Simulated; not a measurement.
Reactions of CH8BNSi (`CBN[SiH3]`).

Program: an electronic-structure code. Geometries: PBE0-D4/def2-TZVP. ΔE: electronic, gas phase. CCSD(T)/CBS adds triple-zeta CCSD(T) − MP2 to the extrapolated MP2 energy (def2 sets, frozen cores). This one scheme is used for every species. Functionals use def2-TZVPP. For Ge outer-core shells are correlated without core-valence functions, which leaves a few kJ/mol of doubt a bond. Scalar relativity is left out up to krypton. Each species was taken in one conformer, which may not be the lowest.

```
                                                                  reaction  ωB97M-V (eV)  HF/CBS(def2) (eV)  ωB97X-V (eV)  CCSD(T)/CBS(def2) (eV)
                    `CBN[SiH3]` + `[SH][GeH3]` → `CB[S][GeH3]` + `N[SiH3]`          0.44               0.50          0.42                    0.40
                                 `CBN[SiH3]` + `OCO` → `CBOCO` + `N[SiH3]`         -0.08              -0.17         -0.09                   -0.07
           `CBN[SiH3]` + `[SiH3]N[SiH3]` → `CBN([SiH3])[SiH3]` + `N[SiH3]`          0.18               0.27          0.19                    0.17
                 `CBN[SiH3]` + `BN[SiH2]Cl` → `BN([SiH3])[SiH2]Cl` + `CBN`         -0.03               0.03         -0.02                   -0.04
                       `CBN[SiH3]` + `CSB(C)N` → `CB(C)N[SiH3]` + `CB(N)S`         -0.59              -0.58         -0.57                   -0.58
                `CBN[SiH3]` + `CO[SiH](N)O` → `CO[Si](N)(O)[SiH3]` + `CBN`          0.48               0.69          0.42                    0.47
`CBN[SiH3]` + `C[NH][Al]([OH])[SH]` → `CBN[SiH2]C` + `[NH2][Al]([OH])[SH]`         -0.95              -0.85         -0.90                   -0.95
                     `CBN[SiH3]` + `C=NC(=N)O` → `C=NC(=N)OC` + `BN[SiH3]`          0.92               0.79          0.87                    0.91
                                     `CBN[SiH3]` + NH₃ → `CBN` + `N[SiH3]`         -0.06              -0.11         -0.06                   -0.03
                         `CBN[SiH3]` + `F[SiH3]` → `[SiH3]BN[SiH3]` + `CF`          2.55               2.67          2.46                    2.57
```

Largest T1 diagnostic: 0.015, for `C=NC(=N)O`.

Wall times of runs on species here (4 to 15 atoms): PBE0-D4/def2-TZVPP single point (26 runs), 0.46 to 9.5 s each on 2 to 4 threads, plus one NVIDIA H100 GPU for 2 of the runs; B97M-V/def2-TZVPP single point (21 runs), 1.2 to 33 s each on 2 to 4 threads, plus one NVIDIA H100 GPU for one of the runs; PBE0-D4/def2-TZVP relaxation (26 runs), 2.4 to 99 s each on 2 to 4 threads, plus one NVIDIA H100 GPU for 2 of the runs; PBE0-D4/def2-TZVP vibrational analysis (21 runs), 7.5 s to 10 min each on 2 to 4 threads, plus one NVIDIA H100 GPU for one of the runs. They ran on various AMD EPYC, Arm Neoverse and Intel Xeon processors (where recorded). Some hosts and some GPUs were shared, and the program was a development build.
